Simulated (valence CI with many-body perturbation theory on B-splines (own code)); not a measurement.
E1 transitions of Fr22+

Calculated by configuration interaction combined with many-body perturbation theory (CI+MBPT): five valence electrons over a frozen Dirac-Fock core [Kr] 4d10 4f14, radial functions for each j: 9 s, 9 p, 8 d, 6 f, 3 g, 1 h, with the one-electron correlation potential Σ1, the two-electron term Σ2, the three-electron term Σ3, Breit, model QED; selected CI, second order for the rest (own B-spline code, finite nucleus).

No measured levels were compared; by estimate levels hold to about 250 cm⁻¹ or 0.2 % of their energy and the worst to 1 %, as in measured heavy ions of charge 2 to 7; those with d or f electrons hold less well. The list stops below the first excitations out of the core.

Lines 1 to 9 of 9 in falling wavelength, among levels below 803640 cm⁻¹, chosen from the strongest by gf and those to the six lowest levels. Wavelengths and rates use the calculated energies, so an error of 2000 cm⁻¹ moves a line at 3561 Å by 7.1 % and its rate by three times that or more. Electric multipoles are in the length gauge, E1 and E2 with the static RPA response of the core. Weak lines are less certain than strong ones. Lines between different terms over intervals too small for the method are left out, as are lines whose strength nearly cancels. The highest levels of a list are the least certain.

Levels are named by their leading jj configuration (3d3/2^4 stands for four electrons in 3d with j = 3/2), which in mixed levels can hold well under half, so a name can repeat and another be missing.

```json
{"λ vac (Å)": "3561", "Upper": "(5s 5p1/2^2 5p3/2^2) J=5/2", "Lower": "(5s^2 5p3/2^3) J=3/2", "A (s⁻¹)": "2.74e+03", "S (a.u.)": "3.67e-04"}
{"λ vac (Å)": "3016", "Upper": "(5s^2 5p3/2^3) J=3/2", "Lower": "(5s^2 5p1/2^2 5d3/2) J=3/2", "A (s⁻¹)": "1.91e+03", "S (a.u.)": "1.04e-04"}
{"λ vac (Å)": "321.4", "Upper": "(5s^2 5p1/2^2 5d3/2) J=3/2", "Lower": "(5s^2 5p1/2 5p3/2^2) J=1/2", "A (s⁻¹)": "2.46e+06", "S (a.u.)": "1.61e-04"}
{"λ vac (Å)": "293.1", "Upper": "(5s^2 5p1/2^2 5d3/2) J=3/2", "Lower": "(5s^2 5p1/2 5p3/2^2) J=5/2", "A (s⁻¹)": "1.67e+08", "S (a.u.)": "8.29e-03"}
{"λ vac (Å)": "274.1", "Upper": "(5s^2 5p1/2^2 5d3/2) J=3/2", "Lower": "(5s^2 5p1/2 5p3/2^2) J=3/2", "A (s⁻¹)": "1.91e+07", "S (a.u.)": "7.77e-04"}
{"λ vac (Å)": "248.5", "Upper": "(5s 5p1/2^2 5p3/2^2) J=5/2", "Lower": "(5s^2 5p1/2 5p3/2^2) J=5/2", "A (s⁻¹)": "1.94e+09", "S (a.u.)": "8.81e-02"}
{"λ vac (Å)": "234.7", "Upper": "(5s 5p1/2^2 5p3/2^2) J=5/2", "Lower": "(5s^2 5p1/2 5p3/2^2) J=3/2", "A (s⁻¹)": "2.87e+09", "S (a.u.)": "1.10e-01"}
{"λ vac (Å)": "142.0", "Upper": "(5s^2 5p1/2^2 5d3/2) J=3/2", "Lower": "(5s^2 5p1/2^2 5p3/2) J=3/2", "A (s⁻¹)": "6.27e+09", "S (a.u.)": "3.54e-02"}
{"λ vac (Å)": "130.6", "Upper": "(5s 5p1/2^2 5p3/2^2) J=5/2", "Lower": "(5s^2 5p1/2^2 5p3/2) J=3/2", "A (s⁻¹)": "9.34e+09", "S (a.u.)": "6.16e-02"}
```

Time and hardware: the calculation behind this needed 1.9 min of wall time on one thread of Arm Neoverse V2. The host was shared, so the time is rough.
